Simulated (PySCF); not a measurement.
## Structure from 2D NMR

Compound of formula C7H12N2. Correlations simulated from computed shifts and the bond graph:

HSQC (one-bond C–H):
| δH | δC |
| --- | --- |
| 7.12 | 141.2 |
| 3.80 | 79.7 |
| 3.55 | 47.1 |
| 3.43 | 79.7 |
| 2.84 | 35.7 |
| 2.37 | 27.8 |
| 1.14 | 16.2 |

COSY cross peaks (H two or three bonds apart, from the bond graph; peaks can be absent where the dihedral angle is near 90°):
| δH | δH |
| --- | --- |
| 7.12 | 3.80 |
| 7.12 | 3.43 |
| 3.80 | 3.43 |
| 3.55 | 2.84 |
| 2.37 | 1.14 |

HMBC (two and three bonds, from the bond graph):
| δH | δC |
| --- | --- |
| 7.12 | 79.7, 47.1 |
| 3.80 | 141.2 |
| 3.55 | 150.7, 141.2, 35.7 |
| 3.43 | 141.2 |
| 2.84 | 150.7, 47.1, 27.8 |
| 2.37 | 150.7, 35.7, 16.2 |
| 1.14 | 150.7, 27.8 |

Carbons without hydrogens: δ 150.7.

[PySCF 2.14: GFN2-xTB geometry; shieldings: GIAO PBE0/pcSseg-1; one conformer; relativity neglected; one averaged value for each set of equivalent atoms; no solvent model]

δ = σ(ref) − σ, references computed at the same level: ¹H (σ = 31.72 ppm), ¹³C (σ = 186.93 ppm) against TMS.

Exchangeable hydrogens are left out of these lists.

Problem. Assemble the structure.

Solution. `C1CN(C=C)N=C1CC`.

Atom-mapped SMILES (the numbers label the heavy atoms): `[CH2:1]=[CH:2][N:3]1[CH2:4][CH2:5][C:6]([CH2:7][CH3:8])=[N:9]1`; H(Xn) means a hydrogen on atom n. Ha(C1) is cis to N3; Hb(C1) is trans to N3.

- δC 150.7 is C6, a C=N carbon.
- δC 141.2 is C2, an alkene carbon bearing nitrogen (δH 7.12).
- δC 79.7 is C1, a β carbon of an enol-ether or enamine type C=C (δH 3.80, 3.43).
- δC 47.1 is C4, an sp3 CH2 bonded to N (δH 3.55).
- δC 35.7 is C5, an sp3 CH2 in a ring (δH 2.84).
- δC 27.8 is C7, an sp3 CH2 (δH 2.37).
- δC 16.2 is C8, a methyl carbon (δH 1.14).
- HMBC from δH 3.55 reaches the proton-free carbon C6.
- HMBC from δH 2.84 reaches the proton-free carbon C6.
- HMBC from δH 2.37 reaches the proton-free carbon C6.
- HMBC from δH 1.14 reaches the proton-free carbon C6.
- COSY links 7.12–3.80, 7.12–3.43, 3.80–3.43, 3.55–2.84, 2.37–1.14.

The shifts were computed for this structure.

Shifts are as computed. Against solution values, carbons near 30 ppm lie about +3 ppm off and those near 130 ppm about +5 ppm. Of 1211 compounds with measured shifts, 218 miss one by over three times the rms of a fit or turn the order of signals round; such compounds aren't used in these exercises.

Time and hardware: the PBE0/pcSseg-1 NMR shielding run behind this (21 atoms in its input) took 37 s of wall time on one thread (processor not recorded).
